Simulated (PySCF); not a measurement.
Identify the unknown among the candidates.

All candidates are C2H8OSi.

| technique | computed result |
| --- | --- |
| Triplet | lowest triplet excitation (Tamm–Dancoff): 6.76 eV [TDA CAM-B3LYP/def2-SVPD] |
| Valence photoelectron | vertical ionisation energy: 10.53 eV [ΔSCF CAM-B3LYP/def2-SVPD] |
| Dipole | 1.99 D [CAM-B3LYP/def2-SVPD] |
| 13C NMR | chemical shifts (computed TMS as zero) by class: 68.4 (1 C), 18.5 (1 C) ppm [GIAO PBE/pcSseg-2] |
| NMR, other nuclei | isotropic shieldings of nuclei other than C and H, by class: 267 (1 O), 397 (1 Si) ppm [GIAO PBE/pcSseg-2] |
| XPS | Si2p3/2 106.6, C1s 290.4, C1s 292.3, O1s 538.8, Si1s 1846.3 eV [ΔSCF SCAN, pcX-2 on the ionised atom, pcseg-1 elsewhere, spin-free X2C, 2p3/2 from a spin–orbit splitting computed afterwards within the 2p shell] |
| UV, strongest line | among the 10 lowest singlet transitions: S10 at 9.09 eV (136 nm, f = 0.055) [TDDFT CAM-B3LYP/def2-SVPD] |
| Rotational structure | rotational constants A, B, C: 10.540, 3.439, 2.878 GHz [PBE0-D3(BJ)/def2-SVP] |
| UV, first state | lowest singlet excitation: 7.06 eV (176 nm, f = 0.007) [TDDFT CAM-B3LYP/def2-SVPD] |

The electronic properties come from PySCF, for the isolated species, density fitting. Levels stand in brackets. The structure is a single PBE0-D3(BJ)/def2-SVP conformer in the gas phase; no vibrational or solvent corrections. NMR classes are plain means over equivalent atoms (diastereotopic ones count apart unless rotation or inversion swaps them), as if these changed places fast.

Problem. Which candidate is it?
A. `OCC[SiH3]`
B. `CCO[SiH3]`
C. `CC[SiH2]O`
D. `CO[SiH2]C`

Solution. A. It is `OCC[SiH3]`. Numbering: `[OH:1][CH2:2][CH2:3][SiH3:4]`. Its formula, C2H8OSi, gives 0 degrees of unsaturation, so no ring and no π bond. 2 carbons fall into 2 classes; from least to most shielded: carbinol carbon (C–OH) [C2] (68.4 ppm), sp3 carbon bound to silicon [C3] (18.5 ppm). The other shieldings belong to: 267 ppm, alcohol oxygen [O1]; 397 ppm, SiH3 silicon [Si4]. The core levels belong to: Si2p3/2 106.6 eV, SiH3 silicon [Si4]; C1s 290.4 eV, sp3 carbon bound to silicon [C3]; C1s 292.3 eV, carbinol carbon (C–OH) [C2]; O1s 538.8 eV, alcohol oxygen [O1]; Si1s 1846.3 eV, SiH3 silicon [Si4]. The first electron is taken from the HOMO, whose largest Löwdin shares are 0.46 on the alcohol oxygen, 0.16 on the carbinol carbon (C–OH), 0.13 on the sp3 carbon bound to silicon and 0.10 on a methylene hydrogen. The optimised geometry has point group C1 and is an asymmetric top.

The others, at the same levels:
- `CC[SiH2]O` fails: its computed core binding energies are Si2p3/2 107.1, C1s 290.3, C1s 290.8, O1s 538.5, Si1s 1847.0 eV, rotational constant A is 16.813 GHz (against 10.540 GHz) and smallest rotational constant is 2.576 GHz (against 2.878 GHz).
- `CO[SiH2]C` fails: its computed core binding energies are Si2p3/2 107.0, C1s 290.3, C1s 292.4, O1s 537.9, Si1s 1846.9 eV, lowest singlet excitation is 7.34 eV (169 nm, f = 0.006) (against 7.06 eV) and vertical ionisation energy is 10.32 eV (against 10.53 eV).
- `CCO[SiH3]` fails: its computed core binding energies are Si2p3/2 107.4, C1s 290.7, C1s 292.4, O1s 538.0, Si1s 1847.3 eV, rotational constant A is 25.105 GHz (against 10.540 GHz) and smallest rotational constant is 2.462 GHz (against 2.878 GHz).

Each candidate is one conformer, not necessarily the lowest. The conformers computed, where there is a choice (atom-mapped SMILES and torsion angles):
- `[OH:1][CH2:2][CH2:3][SiH3:4]`: O1–C2–C3–Si4 -46°, H–O1–C2–C3 -61°
- `[CH3:1][CH2:2][SiH2:3][OH:4]`: C1–C2–Si3–O4 177°, H–O4–Si3–C2 60°
- `[CH3:1][O:2][SiH2:3][CH3:4]`: C1–O2–Si3–C4 180°
- `[CH3:1][CH2:2][O:3][SiH3:4]`: C1–C2–O3–Si4 180°

Cost: 10 timed runs behind this (inputs of 12 atoms) took 14 to 87 s of wall time each (median 28 s), on one thread (processor not recorded). Among them: PBE0-D3(BJ)/def2-SVP geometry optimisation (3 runs), 14 to 23 s each; PBE/pcSseg-2 NMR shielding, 37 s; TDDFT CAM-B3LYP/def2-SVPD (2 runs), 42 to 87 s each. This isn't a like-for-like benchmark.
